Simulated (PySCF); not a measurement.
Question: Write Cartesian coordinates for InChI=1S/C8H6N2/c1-10-8-4-2-7(6-9)3-5-8/h2-5H,1H2 as optimised with GFN2-xTB.

Answer: 
```xyz
16
C8H6N2 angstrom
C     -3.1599    0.0327   -0.1365
N     -2.1482    0.2881   -0.8301
C     -0.8443    0.1619   -0.4067
C     -0.3542   -1.0391    0.1161
C      0.9799   -1.1654    0.4362
C      1.8467   -0.0866    0.2529
C      3.2103   -0.2118    0.5963
N      4.3168   -0.3155    0.8800
C      1.3623    1.1146   -0.2732
C      0.0338    1.2311   -0.6119
H     -3.1344   -0.2501    0.9198
H     -4.1322    0.1188   -0.6011
H     -1.0294   -1.8727    0.2453
H      1.3605   -2.0931    0.8379
H      2.0389    1.9439   -0.4178
H     -0.3542    2.1521   -1.0187
```

Orientation and origin are arbitrary. Atoms count from 1 in this order. N2 (imine nitrogen) is bent (angle 125.2°). Of the pairs four or more bonds apart, C1···H13 is among the closest relative to their van der Waals radii: 2.88 Å, 99 % of the sum of Bondi's values. The 3 C–N bonds span 1.147 Å (C7≡N8, drawn triple) to 1.377 Å (N2–C3, drawn single), a spread of 0.230 Å. The 6-membered ring C3–C4–C5–C6–C9–C10 has internal angles of 119.4° to 120.4° (sum 720°, against 720° for a flat polygon); it is planar, 0.01 Å rms from its mean plane, widest ring torsion 2°.

Bonds between heavy atoms (Å): C1=N2 1.253, N2–C3 1.377, C3–C4 1.399, C4–C5 1.378, C5–C6 1.396, C6–C7 1.412, C7≡N8 1.147, C6–C9 1.398, C9–C10 1.376, C3–C10 1.399.

Computed geometry: GFN2-xTB, gas phase.

Point group: C1 (no symmetry element, even within 0.4 Å). No frequency check. The numbers are those of one conformer (C1–N2–C3–C4 55°).

The TDDFT CAM-B3LYP/def2-SVPD run behind this (16 atoms in its input) took 56 s of wall time on one thread (processor not recorded).
